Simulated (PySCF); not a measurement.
The calculation used PBE0-D3(BJ)/def2-SVP geometry optimisation, gas phase in PySCF 2.14.0. One conformer each, none proved a minimum here. Atom numbers follow the mapped SMILES.

Question: Rank these C–C bonds from shortest to longest.
A. C3–C5 in `[CH:1]#[C:2][C:3](=[O:4])[c:5]1[cH:6][cH:7][cH:8][cH:9][cH:10]1` with C2–C3–C5–C6 178°
B. C3–C4 in `[CH2:1]=[C:2]([CH2:3][CH2:4][CH3:5])[O:6][CH3:7]` with C1–C2–C3–C4 115°, C2–C3–C4–C5 178°, C1–C2–O6–C7 0°
C. C2–C3 in `[N:1]#[C:2]/[C:3]([F:4])=[CH:5]\[F:6]`
D. C3–C4 in `[N:1]#[C:2][CH:3]=[C:4]([F:5])[F:6]`

Answer: D (1.338 Å), C (1.427 Å), A (1.488 Å), B (1.528 Å).

- 1.338 Å: drawn double, alkene CH carbon to =CF2 carbon
- 1.427 Å: drawn single, nitrile carbon to vinylic C–F carbon
- 1.488 Å: drawn single, ketone carbonyl carbon to substituted aromatic carbon
- 1.528 Å: drawn single, allylic carbon to chain CH2 carbon

Question: Order these C–C–C angles, narrowest first.
A. C2–C3–C5 in `[N:1]#[C:2]/[C:3]([F:4])=[CH:5]\[F:6]`
B. C4–C3–C7 in `[OH:1][CH2:2][CH:3]1[CH2:4][CH2:5][CH2:6][CH2:7]1` with H–O1–C2–C3 -59°, O1–C2–C3–C4 -57°, C2–C3–C4–C5 -159°, C3–C4–C5–C6 42°, C4–C5–C6–C7 -34°, C5–C6–C7–C3 13°
C. C2–C3–C4 in `[CH2:1]=[C:2]([CH2:3][CH2:4][CH3:5])[O:6][CH3:7]` with C1–C2–C3–C4 115°, C2–C3–C4–C5 178°, C1–C2–O6–C7 0°
D. C2–C3–C4 in `[N:1]#[C:2][CH:3]=[C:4]([F:5])[F:6]`
E. C6–C5–C10 in `[CH:1]#[C:2][C:3](=[O:4])[c:5]1[cH:6][cH:7][cH:8][cH:9][cH:10]1` with C2–C3–C5–C6 178°

Answer: B (104.9°), C (113.1°), E (119.9°), D (122.1°), A (124.0°).

Run times: 5 timed runs behind this (PBE0-D3(BJ)/def2-SVP geometry optimisation; inputs of 7 to 19 atoms) took 15 s to 2.2 min of wall time each (median 48 s), on one thread of Arm Neoverse V2 or Intel Xeon Platinum 8559C (where recorded). Some hosts were shared, so the times are rough.
